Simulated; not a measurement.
At I, 85 electrons, occupied as [Hg] 6p5 (the NIST ground configuration).

All-electron calculation, scalar-relativistic Kohn-Sham, LDA (Slater exchange, Perdew-Wang correlation), spin-polarised, spherical densities, finite nucleus; open shells are filled with parallel spins first (spin-orbit coupling, left out, can overturn this in heavy ions); Fermi nuclear charge, rms radius 5.5391 fm; hard spherical wall at 3.5 bohr. Program: a radial shooting solver on a logarithmic mesh with Libxc functionals.

Energy parts (eV):
| part | energy |
|---|---|
| total | -621689.90 |
| kinetic | 709742.75 |
| electron-nucleus | -1558815.11 |
| Hartree | 238264.25 |
| exchange-correlation | -10881.79 |

Orbitals (lengths in bohr, moments of r in powers of bohr; <r^-3> diverges for s and p1/2):
orbital	occ.	eigenvalue (eV)	<r^-3>
1s up	1	-95769.90	-
1s down	1	-95769.87	-
2s up	1	-17354.58	-
2s down	1	-17354.57	-
2p up	3	-14771.09	34140
2p down	3	-14771.06	34140
3s up	1	-4224.265	-
3s down	1	-4224.245	-
3p up	3	-3490.965	8029
3p down	3	-3490.943	8029
3d up	5	-2774.160	952.2
3d down	5	-2774.139	952.2
4s up	1	-984.1807	-
4s down	1	-984.1488	-
4p up	3	-743.8699	2018
4p down	3	-743.8354	2018
4d up	5	-475.6567	213.7
4d down	5	-475.6188	213.7
4f up	7	-182.0086	44.98
4f down	7	-181.9675	44.99
5s up	1	-174.2148	-
5s down	1	-174.1284	-
5p up	3	-104.7976	410.1
5p down	3	-104.7013	410.3
5d up	5	-28.2685	30.21
5d down	5	-28.0822	30.34
6s up	1	-9.5243	-
6s down	1	-8.9519	-
6p up	3	6.0026	68.92
6p down	2	6.6333	69.12
6d up	0	27.8358	9.744
5f up	0	27.9910	1.579
6d down	0	28.4287	9.657
5f down	0	28.5368	1.608
7s up	0	44.5913	-
7s down	0	45.0329	-

The highest occupied level is 6p down at 6.633 eV. Summed over all electrons, <r^2> = 57.93 bohr^2, which gives a Langevin (diamagnetic) susceptibility term of -45.9 x 10^-6 cm^3/mol. The density falls to 0.001 e/bohr^3 at r = 3.32 bohr. Spin moment in Bohr magnetons: 1. The spin density at the nucleus is -4.731 e/bohr^3 (1s -0.606, 2s 0.169, 3s 0.132, 4s -0.030, 5s -0.031, 6s -4.365).

The calculation behind this took 0.26 s of wall time on one thread (processor not recorded).
